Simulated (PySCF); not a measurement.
## Computed structure and properties of Ho(NC)3

System: Ho(NC)3 (singlet in the valence; each metal's 4f electrons, 10 of them, lie in its core potential, out of spins and levels); start: template (D3h). Method: PySCF 2.14.0, RKS PBE0, Ho lcecp-1-SVP with ECP56, N def2-SVP, C def2-SVP; non-relativistic Hamiltonian with scalar-relativistic core potentials where named; density fitting; no spin-orbit coupling.

Input of the relaxation:

```python
mol = gto.M(atom='''
Ho    -0.00000     0.00000     0.00000
N      2.32039     0.00001    -0.00000
C      3.50038     0.00002    -0.00000
N     -1.16020     2.00951    -0.00000
C     -1.75021     3.03141    -0.00000
N     -1.16018    -2.00952     0.00000
C     -1.75017    -3.03143     0.00000''',
    basis={'Ho': 'lcecp-1-SVP', 'N': 'def2-SVP', 'C': 'def2-SVP'},
    ecp={'Ho': 'lcecp-1-SVP'},
    charge=0, spin=0)
mf = dft.RKS(mol, xc='PBE0')
mf.grids.atom_grid = (50, 194)  # f atoms: unpruned, at least (60, 302)
mf = mf.density_fit()  # fitting sets: Ho AutoAux, N def2-universal-JKFIT, C def2-universal-JKFIT
mf.conv_tol = 1e-08; mf.max_cycle = 55
mf.kernel(dm0)  # dm0: converged density of the start geometry
# quasi-Newton relaxation in Cartesian coordinates to a largest gradient under 0.00045 Eh/bohr, steps kept in the point group
```

Run from Python with OMP_NUM_THREADS=2; the lines above give its settings. Where DIIS fails, smearing, a level shift and second-order steps follow.
It took 24 s on 2 threads of Arm Neoverse V2 (shared host), from the converged density of the start.

Course of the relaxation:

| step | energy above end (eV) | largest force component within the symmetry (eV/Å) |
| --- | --- | --- |
| 0 | 0.3927 | 2.424 |
| 1 | 0.1304 | 1.223 |
| 2 | 0.0053 | 0.256 |
| 3 | 0.0001 | 0.020 |
| 4 | 0.0000 | 0.002 |

Relaxed geometry (D3h):

```xyz
7

Ho    0.0000    0.0000    0.0000
N     2.1850    0.0000    0.0000
C     3.3720    0.0000    0.0000
N    -1.0925    1.8922    0.0000
C    -1.6860    2.9202    0.0000
N    -1.0925   -1.8922    0.0000
C    -1.6860   -2.9202    0.0000
```

```tsv
contact	Å
Ho1–N2 (NC)	2.185
Ho1–N4 (NC)	2.185
Ho1–N6 (NC)	2.185
```

On the finer grid (75, 302):

| Item | Value |
| --- | --- |
| HOMO | -8.79 eV |
| LUMO | -3.50 eV |
| Dipole about the centre of mass | 0.00 D |
| Set of Mulliken populations of Ho1 outside the core potential | s 2.24, p 6.28, d 1.05, f 0.05 |
| D3(BJ) dispersion energy (not in the energies) | -0.167 eV |

```
atom  Mulliken (e)  Löwdin (e)  spin (e)
 Ho1          1.38        0.87      0.00
  N2         -0.36       -0.25      0.00
  C3         -0.10       -0.04      0.00
  N4         -0.36       -0.25      0.00
  C5         -0.10       -0.04      0.00
  N6         -0.36       -0.25      0.00
  C7         -0.10       -0.04      0.00
```

The 4f levels lie in the core potential and are missing. Their spin isn't counted.

On the grid (50, 194), as all that follows. Harmonic modes: a minimum within the noise of the softest modes; lowest 13 cm⁻¹ (negative: unstable), highest 2155 cm⁻¹, zero-point energy 0.537 eV.

Taking off one NC (charge -1, singlet; the rest: singlet) in vacuum, both parts rigid, costs 9.10 eV; the small basis without counterpoise inflates it. Most of it is the attraction of opposite charges; other ways to part are cheaper, and one spin state was tried for the rest.

Rigid scan of NC along the line from its metal:

```
distance to N2 (Å)  energy (eV)
              1.88        1.005
              1.98        0.386
              2.08        0.084
              2.18        0.000
              2.28        0.064
              2.38        0.226
              2.58        0.712
              2.88        1.569
              3.28        2.623
              3.78        3.626
```

One start shape was tried, so this needn't be the lowest isomer.

An lcecp potential fixes the number of 4f electrons, so in runs with it no electron can move into or out of that shell.
